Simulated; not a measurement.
The mean radii <r> (bohr) of the occupied orbitals of an atom or ion are listed with their occupations. Method: Dirac Kohn-Sham, BLYP, spin-unpolarised, spherical densities, point nucleus; computed with a radial shooting solver on a logarithmic mesh with Libxc functionals.

orbital  occ.       <r>
1s1/2       2  0.008826
2s1/2       2   0.03630
2p1/2       2   0.02787
2p3/2       4   0.04239
3s1/2       2   0.09745
3p1/2       2   0.09002
3p3/2       4    0.1159
3d3/2       4   0.09854
3d5/2       6    0.1053
4s1/2       2    0.2096
4p1/2       2    0.2056
4p3/2       4    0.2523
4d3/2       4    0.2432
4d5/2       6    0.2550
4f5/2       6    0.2338
4f7/2       8    0.2393
5s1/2       2    0.4119
5p1/2       2    0.4182
5p3/2       4    0.5074
5d3/2       4    0.5310
5d5/2       6    0.5559
6s1/2       2    0.8184
6p1/2       2    0.8655
5f5/2       6    0.6205
5f7/2       8    0.6350
6p3/2       4     1.082
6d3/2       4     1.312
6d5/2       6     1.400
7s1/2       2     1.872
7p1/2       2     2.216
7p3/2       3     3.215

Name the element and its charge. Open shells, if any, fill j = l - 1/2 first.

Answer. Z = 117, tennessine, charge 0: Ts in [Rn] 5f14 6d10 7s2 7p5. The 1s radius gives Z: for a bare nucleus <r> = (2 gamma + 1)/(2Z) with gamma = sqrt(1 - (Z/c)^2), 0.008723 bohr for Z = 117, and screening makes it slightly larger (0.008826 here). The occupations add up to 117, and the charge is Z minus that.

Timing: the calculation behind this needed 0.32 s on one thread of Arm Neoverse N1. The host was shared, so the time is rough.
